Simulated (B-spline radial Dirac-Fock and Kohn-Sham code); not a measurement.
# Dipole and non-dipole photoemission parameters of Db⁴⁺ 6d3/2

System: Db⁴⁺, configuration [Rn] 5f14 6d1 (predicted ground configuration); threshold 44.26 eV (orbital energy of the model). Model: Dirac-Hartree-Slater photoionisation with a Latter tail; cross sections with all multipoles, angular parameters from the dipole term and its interference with E2. Program: an atomic code on a B-spline grid.

The run's input, task.json:

```json
{"items": [{
  "Z": 105,
  "q": 4,
  "cfg": [[1, 0, 2], [2, 0, 2], [2, 1, 6], [3, 0, 2], [3, 1, 6], [3, 2, 10], [4, 0, 2], [4, 1, 6], [4, 2, 10], [4, 3, 14], [5, 0, 2], [5, 1, 6], [5, 2, 10], [5, 3, 14], [6, 0, 2], [6, 1, 6], [6, 2, 1]],
  "A": 268,
  "rrms": 5.9599,
  "do": "xps",
  "hv": [80, 120.0, 128.0, 150, 156.0, 171.0, 184.0, 300, 339.0, 484.0, 600, 647.0, 762.0, 782.0, 797.0, 879.0, 1000.0, 1030.0, 1340.0, 1486.9, 2880.0, 2960.0, 2984.4, 3750.0, 3880.0, 4000, 5140.0, 5340.0, 5414.7, 8890.0]
}]}
```

Run with: `python xray2_run.py task.json out`

For linearly polarised light dσ/dΩ = σ/(4π) [1 + β P₂(cos θ) + (δ + γ cos²θ) sin θ cos φ], with θ from the polarisation vector and φ the angle between the beam and the projection of the electron momentum on the plane normal to the polarisation.

```tsv
hν (eV)	σ (kb)	β	γ	δ
80	102	1.262	0.081	0.006
120	24.7	1.742	-0.052	0.006
128	19.3	1.798	-0.038	0.011
150	10.2	1.863	0.104	0.016
156	8.68	1.854	0.166	0.014
171	6.02	1.768	0.324	0.002
184	4.56	1.620	0.450	-0.015
300	1.55	-0.455	0.179	-0.020
339	1.44	-0.718	0.000	0.020
484	1.33	-0.542	-0.074	0.090
600	1.23	-0.224	0.051	0.088
647	1.19	-0.113	0.097	0.082
762	1.07	0.116	0.181	0.066
782	1.05	0.150	0.192	0.063
797	1.04	0.174	0.199	0.061
879	0.957	0.295	0.228	0.049
1000	0.851	0.444	0.248	0.035
1030	0.826	0.476	0.249	0.031
1340	0.612	0.730	0.216	0.009
1486.9	?	?	?	?
2880	0.183	1.218	-0.031	0.006
2960	0.174	1.230	-0.035	0.008
2984.4	0.171	1.233	-0.036	0.008
3750	0.109	1.320	-0.033	0.022
3880	0.102	1.331	-0.027	0.025
4000	0.0959	1.341	-0.020	0.027
5140	0.0559	1.407	0.084	0.046
5340	0.0513	1.415	0.108	0.049
5414.7	0.0497	1.418	0.117	0.050
8890	0.0149	1.471	0.634	0.093
```

Q: Give the values at Al Kα (taken as 1486.9 eV).

A: σ = 0.535 kb, β = 0.817, γ = 0.184, δ = 0.003.

Values without a named source are computed, but for edge energies of neutral atoms, which are taken from tables.
